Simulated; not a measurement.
Results of a calculation; reference values are marked as such.
Mc, 115 electrons, occupied as [Rn] 5f14 6d10 7s2 7p2.75 7d0.25 (fractional occupations, a model configuration).

Level of theory: scalar-relativistic Kohn-Sham, PBE, spin-polarised, spherical densities, point nucleus; open shells are filled with parallel spins first (spin-orbit coupling, left out, can overturn this in heavy ions) (a radial shooting solver on a logarithmic mesh with Libxc functionals).

Energy parts (eV):
part                       energy
total                 -1378466.39
kinetic                1924967.86
electron-nucleus      -3767131.97
Hartree                 483346.52
exchange-correlation    -19648.81

Orbitals (lengths in bohr, moments of r in powers of bohr; <r^-3> diverges for s and p1/2; r(max) is where P^2 peaks):
orbital,occ.,eigenvalue (eV),<1/r>,<r^-3>,<r^4>,r(max)
1s up,1,-209201.4,209.5,-,5.028e-08,0.004770
1s down,1,-209201.3,209.5,-,5.028e-08,0.004770
2s up,1,-43225.10,49.10,-,5.998e-06,0.03209
2s down,1,-43225.09,49.10,-,5.998e-06,0.03209
2p up,3,-31407.67,32.56,132900,8.055e-06,0.03070
2p down,3,-31407.66,32.56,132900,8.055e-06,0.03070
3s up,1,-11655.62,17.17,-,0.0002169,0.09381
3s down,1,-11655.61,17.17,-,0.0002169,0.09381
3p up,3,-8524.910,12.76,35430,0.0003487,0.1042
3p down,3,-8524.899,12.76,35430,0.0003487,0.1042
3d up,5,-6809.517,11.41,2961,0.0002848,0.08666
3d down,5,-6809.507,11.41,2961,0.0002848,0.08666
4s up,1,-3380.748,7.433,-,0.004046,0.2086
4s down,1,-3380.733,7.433,-,0.004046,0.2086
4p up,3,-2373.145,5.821,10410,0.007022,0.2377
4p down,3,-2373.130,5.821,10410,0.007022,0.2377
4d up,5,-1721.403,5.188,823.6,0.008570,0.2408
4d down,5,-1721.387,5.188,823.6,0.008570,0.2408
4f up,7,-1130.266,4.817,193.3,0.007652,0.2024
4f down,7,-1130.251,4.817,193.3,0.007651,0.2024
5s up,1,-906.7806,3.516,-,0.05732,0.4146
5s down,1,-906.7516,3.516,-,0.05732,0.4146
5p up,3,-570.4078,2.796,3036,0.1106,0.4820
5p down,3,-570.3819,2.796,3036,0.1106,0.4820
5d up,5,-330.5194,2.393,214.3,0.1861,0.5291
5d down,5,-330.4858,2.393,214.3,0.1860,0.5291
5f up,7,-112.7935,1.972,38.13,0.4023,0.5770
5f down,7,-112.7465,1.972,38.13,0.4021,0.5769
6s up,1,-180.4755,1.623,-,0.9226,0.8116
6s down,1,-180.3976,1.623,-,0.9227,0.8116
6p up,3,-86.8310,1.228,652.5,2.415,0.9944
6p down,3,-86.7655,1.229,652.7,2.400,0.9946
6d up,5,-22.8862,0.8768,29.38,10.18,1.254
6d down,5,-22.5491,0.8854,29.99,9.537,1.252
7s up,1,-20.4356,0.6292,-,32.94,1.800
7s down,1,-19.3967,0.6409,-,31.00,1.780
7p up,2.75,-5.8048,0.3933,55.12,217.7,2.640
7d up,0.25,-0.3003,0.07573,0.05806,169700,16.01

The highest occupied level is 7d up at -0.300 eV. Spin moment in Bohr magnetons: 3.

Empty levels of this run are not shown, since the potential may be unsettled where no density lies.

The calculation behind this needed 1.1 s on one thread of AMD EPYC 7R43. The host was shared with other jobs, which can slow a run.
